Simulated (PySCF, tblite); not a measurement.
Isomers of C6H12OSi, one GFN2-xTB conformer each. Single-point energies are computed at PBE0/pcSseg-1 (PySCF, gas phase, no added dispersion term), electronic only.

| SMILES | GFN2-xTB relative energy (kJ/mol) |
| --- | --- |
| C=C(C)/C(C)=C\O[SiH3] | 0.0 |
| C=C[C@@](C)(C=O)C[SiH3] | 179.4 |
| C=C(C)[C@@]1(CO)C[SiH2]1 | 257.2 |
| C/C=C/C(=O)CC[SiH3] | 126.3 |
| CC#CC[Si@@H](C)OC | 103.6 |
| C=C(C)[Si](C)(C)C=O | 278.1 |
| C=C1[C@@H](CC)[C@H]1[SiH2]O | 59.7 |

Conformers: `[CH2:1]=[C:2]([CH3:3])/[C:4]([CH3:5])=[CH:6]\[O:7][SiH3:8]` with C1–C2–C4–C5 -7°, C4–C6–O7–Si8 -179°; `[CH2:1]=[CH:2][C@@:3]([CH3:4])([CH:5]=[O:6])[CH2:7][SiH3:8]` with C1–C2–C3–C4 -1°, C2–C3–C5–O6 104°, C2–C3–C7–Si8 -179°; `[CH2:1]=[C:2]([CH3:3])[C@@:4]1([CH2:5][OH:6])[CH2:7][SiH2:8]1` with C1–C2–C4–C5 -125°, C2–C4–C5–O6 -161°, C4–C5–O6–H -176°; `[CH3:1]/[CH:2]=[CH:3]/[C:4](=[O:5])[CH2:6][CH2:7][SiH3:8]` with C2–C3–C4–O5 170°, C3–C4–C6–C7 -162°, C4–C6–C7–Si8 -44°; `[CH3:1][C:2]#[C:3][CH2:4][Si@@H:5]([CH3:6])[O:7][CH3:8]` with C3–C4–Si5–C6 65°, C4–Si5–O7–C8 -177°; `[CH2:1]=[C:2]([CH3:3])[Si:4]([CH3:5])([CH3:6])[CH:7]=[O:8]` with C1–C2–Si4–C5 -128°, C2–Si4–C7–O8 57°; `[CH2:1]=[C:2]1[C@@H:3]([CH2:4][CH3:5])[C@H:6]1[SiH2:7][OH:8]` with C2–C3–C4–C5 -85°, C3–C6–Si7–O8 62°, C6–Si7–O8–H 46°.

Q: What does PBE0/pcSseg-1 give for the same structures?

A: 
| SMILES | PBE0/pcSseg-1 E (Eh) | PBE0/pcSseg-1 (kJ/mol) | GFN2-xTB (kJ/mol) | point group |
| --- | --- | --- | --- | --- |
| C=C(C)[Si](C)(C)C=O | -600.02370 | 0.0 | 278.1 | C1 |
| CC#CC[Si@@H](C)OC | -600.02071 | 7.8 | 103.6 | C1 |
| C=C1[C@@H](CC)[C@H]1[SiH2]O | -600.01739 | 16.6 | 59.7 | C1 |
| C=C(C)/C(C)=C\O[SiH3] | -600.01522 | 22.3 | 0.0 | C1 |
| C/C=C/C(=O)CC[SiH3] | -600.01405 | 25.3 | 126.3 | C1 |
| C=C[C@@](C)(C=O)C[SiH3] | -599.99560 | 73.8 | 179.4 | C1 |
| C=C(C)[C@@]1(CO)C[SiH2]1 | -599.96678 | 149.5 | 257.2 | C1 |

GFN2-xTB puts C=C(C)/C(C)=C\O[SiH3] lowest instead; measured from each level's own lowest isomer, the values differ by up to 278.1 kJ/mol (C=C(C)[Si](C)(C)C=O: 278.1 against 0.0). As drawn, the lowest has a C=O bond, which the highest lacks; the highest has a three-membered ring and an O–H bond, which the lowest lacks. Neighbours about 10 kJ/mol apart or less (C=C(C)[Si](C)(C)C=O and CC#CC[Si@@H](C)OC; CC#CC[Si@@H](C)OC and C=C1[C@@H](CC)[C@H]1[SiH2]O; C=C1[C@@H](CC)[C@H]1[SiH2]O and C=C(C)/C(C)=C\O[SiH3]; C=C(C)/C(C)=C\O[SiH3] and C/C=C/C(=O)CC[SiH3]) can change places with a better method, another conformer or zero-point energy.

Q: Which frontier levels, dipoles and rotational constants go with these structures?

A: 
```csv
SMILES,"HOMO (eV, PBE0/pcSseg-1)",LUMO (eV),dipole (D),"A, B, C (MHz)"
C=C(C)[Si](C)(C)C=O,-6.56,-1.35,2.50,"1672, 1463, 1134"
CC#CC[Si@@H](C)OC,-6.80,1.23,1.32,"4422, 672.1, 615.0"
C=C1[C@@H](CC)[C@H]1[SiH2]O,-7.54,0.01,1.36,"2215, 1190, 1020"
C=C(C)/C(C)=C\O[SiH3],-6.05,-0.38,1.52,"3207, 924.0, 731.3"
C/C=C/C(=O)CC[SiH3],-7.43,-1.78,5.25,"5185, 718.1, 653.3"
C=C[C@@](C)(C=O)C[SiH3],-7.37,-1.09,2.78,"2467, 1171, 989.2"
C=C(C)[C@@]1(CO)C[SiH2]1,-6.19,0.00,1.82,"2283, 1385, 1163"
```

Q: What happens when harmonic zero-point energies from GFN2-xTB frequencies are added?

A: 
| SMILES | ZPE (kJ/mol) | electronic (kJ/mol) | with ZPE (kJ/mol) |
| --- | --- | --- | --- |
| C=C(C)[Si](C)(C)C=O | 422.2 | 0.0 | 0.0 |
| CC#CC[Si@@H](C)OC | 419.5 | 7.8 | 5.1 |
| C=C1[C@@H](CC)[C@H]1[SiH2]O | 420.7 | 16.6 | 15.1 |
| C=C(C)/C(C)=C\O[SiH3] | 414.5 | 22.3 | 14.6 |
| C/C=C/C(=O)CC[SiH3] | 415.5 | 25.3 | 18.6 |
| C=C[C@@](C)(C=O)C[SiH3] | 411.6 | 73.8 | 63.1 |
| C=C(C)[C@@]1(CO)C[SiH2]1 | 420.1 | 149.5 | 147.4 |

The zero-point energies span 10.6 kJ/mol. The lowest isomer stays, but the order above it changes.

Wall times with 20 atoms in the input: PBE0/pcSseg-1 NMR shielding in PySCF (7 runs), 34 to 86 s each. They ran on one thread of various Arm Neoverse processors. The hosts were shared with other jobs, which can slow a run.
